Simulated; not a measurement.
Consider the formal exchange of groups at the Al–C bond: `[BH2][Al]([NH2])[C](=C)Cl` + fluoromethane → `[BH2][Al]([CH3])[NH2]` + `C=C(F)Cl`.

Gas-phase electronic energies from the program, PBE0-D4/def2-TZVP geometries. CCSD(T)/CBS adds triple-zeta CCSD(T) − MP2 to the extrapolated MP2 energy (def2 sets, frozen cores). This one scheme is used for every species. DFT in def2-TZVPP. B3LYP here is the variant with VWN-RPA as its local correlation; programs differ in this. HSE06 is defined as in plane-wave codes. One conformer a species, not always the lowest.

`[BH2][Al]([NH2])[C](=C)Cl`:

Z-matrix (Å, degrees):
```
B
Al 1 2.127
H 1 1.199 2 122.8
H 1 1.200 2 122.8 3 -179.1
N 2 1.765 1 123.9 3 -86.1
C 2 1.963 1 121.1 3 93.9
H 5 1.006 2 126.8 1 0.4
H 5 1.008 2 122.8 1 -179.6
C 6 1.330 2 125.0 1 1.6
Cl 6 1.754 2 116.9 1 -178.5
H 9 1.086 6 119.4 2 -0.0
H 9 1.086 6 123.5 2 179.9
```

`CF`:

```xyz
5

C     0.045   -0.020   -0.036
F    -0.967    0.435    0.779
H    -0.378   -0.316   -0.999
H     0.526   -0.879    0.437
H     0.774    0.780   -0.182
```

`[BH2][Al]([CH3])[NH2]`:

Z-matrix (Å, degrees):
```
C
Al 1 1.959
H 1 1.094 2 112.2
H 1 1.095 2 111.3 3 120.6
H 1 1.095 2 111.4 3 -120.7
N 2 1.777 1 117.7 3 -0.2
B 2 2.131 1 123.4 3 179.7
H 6 1.008 2 124.4 1 0.0
H 6 1.007 2 125.8 1 180.0
H 7 1.201 2 123.2 1 89.2
H 7 1.201 2 123.2 1 -89.1
```

`C=C(F)Cl`:

```xyz
6

C    -0.712    0.136    0.246
C     0.491   -0.079   -0.248
F     0.781    0.092   -1.529
Cl    1.851   -0.600    0.646
H    -1.505    0.465   -0.411
H    -0.907   -0.015    1.296
```

| level | ΔE (kJ/mol) | difference from CCSD(T)/CBS |
| --- | --- | --- |
| LDA (SPW92) | -23.8 | -29.6 |
| revPBE-D4 | -4.3 | -10.1 |
| BLYP-D4 | 2.6 | -3.2 |
| PBE0-D4 | -5.4 | -11.2 |
| B3LYP-D4 | 3.3 | -2.5 |
| r2SCANh-D4 | -7.6 | -13.4 |
| r2SCAN0-D4 | -5.9 | -11.7 |
| CAM-B3LYP-D4 | -1.4 | -7.2 |
| ωB97M-V | -4.2 | -10.0 |
| B2PLYP | 0.8 | -5.0 |
| PBE0 | -9.0 | -14.8 |
| HSE06 | -8.9 | -14.7 |
| RPA@PBE/def2-TZVPP | 9.0 | 3.2 |
| MP2/def2-SVP | -3.2 | -9.0 |
| SCS-MP2/def2-TZVPP | 7.2 | 1.4 |
| CCSD/def2-TZVPP | 4.1 | -1.7 |
| CCSD(T)/CBS | 5.8 | 0 |

Largest T1 diagnostic among the species: 0.012.

In def2-TZVPP, CCSD(T) changes the Hartree–Fock value by −9.6 kJ/mol (the triples alone add −0.5 kJ/mol) and MP2 changes it by −9.9 kJ/mol. From PBE to PBE0 (25 % exact exchange), in def2-TZVPP and without D4, ΔE moves by +3.5 kJ/mol.

CCSD(T)/CBS has its own doubt, a few kJ/mol and more with outer-core shells, so smaller differences from it don't rank the levels.

Wall times of runs on species here (5 to 12 atoms): BLYP-D4/def2-TZVPP single point (4 runs), 0.55 to 3.7 s each; PBE0-D4/def2-TZVPP single point (4 runs), 0.55 to 4.3 s each; CAM-B3LYP-D4/def2-TZVPP single point (4 runs), 0.65 to 5 s each; r2SCAN0-D4/def2-TZVPP single point (4 runs), 1.2 to 6 s each; wB97M-V/def2-TZVPP single point (4 runs), 2.5 to 15 s each; CCSD(T)/def2-TZVPP single point (4 runs), 1.5 s to 4.8 min each. They ran on 2 to 4 threads of Arm Neoverse V2 or Intel Xeon Platinum 8375C (where recorded). Some hosts were shared with other jobs. The program was a development build.
